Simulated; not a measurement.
## Worked example: C3H10Ge + SiH3Cl → C2H7ClGe + SiH3(CH3)

Gas-phase species: C3H10Ge `C[CH2][GeH2][CH3]`, singlet; SiH3Cl `[SiH3]Cl`, singlet; C2H7ClGe `C[CH2][GeH2][Cl]`, singlet; SiH3(CH3) (methylsilane), singlet. The partners trade CH3 for Cl: Ge–CH3 and Si–Cl bonds give way to Ge–Cl and Si–CH3.

Shapes, held fixed at every level: PBE0-D4/def2-TZVP. Flexible molecules stand in one conformer, not always the lowest. Programs: an electronic-structure code. The zero-point and thermal change to 298 K, harmonic and unscaled (PBE0-D4/def2-TZVP), is -0.3 kJ/mol.

At CCSD(T)/def2-TZVPP; 1 Eh = 2625.50 kJ/mol:

```
  species   energy (Eh)
  C3H10Ge  -2195.726670
   SiH3Cl   -750.619512
 C2H7ClGe  -2615.655730
SiH3(CH3)   -330.690236
```

Task: Work out ΔH(298 K) of the reaction at this level.

Result: 
1. Products less reactants: (-2615.655730) + (-330.690236) − [(-2195.726670) + (-750.619512)] = 0.000216 Eh = +0.6 kJ/mol.
2. With the thermal change: +0.6 + (-0.3) = +0.3 kJ/mol.

Other levels give -7.5 (HF/def2-TZVPP) to 0.0 kJ/mol (CCSD/def2-TZVPP). No measured value is set beside it here. Relativity is left out for Ge. Outer-core shells of Ge are correlated, in sets that cover them unevenly. The levels disagree on the sign, so it isn't settled. That is about zero within the method's error.

Run times: 28 timed runs behind this (inputs of 5 to 14 atoms) took 0.35 s to 2.5 min of wall time each (median 2.7 s), on 2 to 4 threads of Arm Neoverse V2 (where recorded). Some hosts were shared, so the times are rough. The program was a development build.
